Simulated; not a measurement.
Values are calculated unless marked as measured or tabulated.
At, 85 electrons, occupied as [Hg] 6p5. Level of theory: scalar-relativistic Kohn-Sham, r2SCAN, spin-polarised, spherical densities, finite nucleus; open shells are filled with parallel spins first (spin-orbit coupling, left out, can overturn this in heavy ions); meta-GGA in the generalised Kohn-Sham scheme; Fermi nuclear charge, rms radius 5.5391 fm (a radial shooting solver on a logarithmic mesh with Libxc functionals).

Normalised radial functions P(r) = r R(r), r in bohr:

r,6s up,6s down,6p up
0.000689,0.0321,0.0325,0.0006
0.0009338,0.0398,0.0402,0.0010
0.001266,0.0489,0.0494,0.0016
0.001715,0.0592,0.0598,0.0027
0.002325,0.0704,0.0711,0.0043
0.003176,0.0818,0.0826,0.0072
0.004304,0.0911,0.0919,0.0116
0.005833,0.0956,0.0965,0.0184
0.007905,0.0911,0.0920,0.0288
0.01071,0.0724,0.0731,0.0437
0.01452,0.0346,0.0350,0.0632
0.01968,-0.0227,-0.0229,0.0856
0.02667,-0.0896,-0.0905,0.1043
0.03614,-0.1396,-0.1410,0.1065
0.04899,-0.1316,-0.1329,0.0745
0.06639,-0.0350,-0.0354,-0.0016
0.0907,0.1232,0.1244,-0.1025
0.1229,0.2064,0.2084,-0.1512
0.1666,0.0823,0.0831,-0.0711
0.2258,-0.1867,-0.1886,0.1134
0.306,-0.2799,-0.2826,0.2167
0.4147,0.0144,0.0147,0.0654
0.562,0.3927,0.3965,-0.2294
0.7617,0.3321,0.3346,-0.3280
1.032,-0.2086,-0.2120,-0.0546
1.399,-0.7239,-0.7289,0.3882
1.911,-0.8136,-0.8127,0.6777
2.59,-0.5487,-0.5447,0.6595
3.511,-0.2397,-0.2389,0.4432
4.758,-0.0656,-0.0657,0.2071
6.448,-0.0094,-0.0096,0.0638
8.739,-0.0006,-0.0006,0.0119

6s up: eigenvalue -20.292 eV, 5 radial nodes at r = 0.0176, 0.0714, 0.184, 0.410, 0.932 bohr, <r> = 1.97 bohr, 90 % of the charge inside 2.87 bohr. 6s down: eigenvalue -19.560 eV, 5 radial nodes at r = 0.0176, 0.0714, 0.184, 0.410, 0.932 bohr, <r> = 1.97 bohr, 90 % of the charge inside 2.86 bohr. 6p up: eigenvalue -7.287 eV, 4 radial nodes at r = 0.0661, 0.189, 0.444, 1.07 bohr, <r> = 2.61 bohr, 90 % of the charge inside 3.88 bohr.

Cost: the run behind this needed 0.31 s of wall time on one thread (processor not recorded).
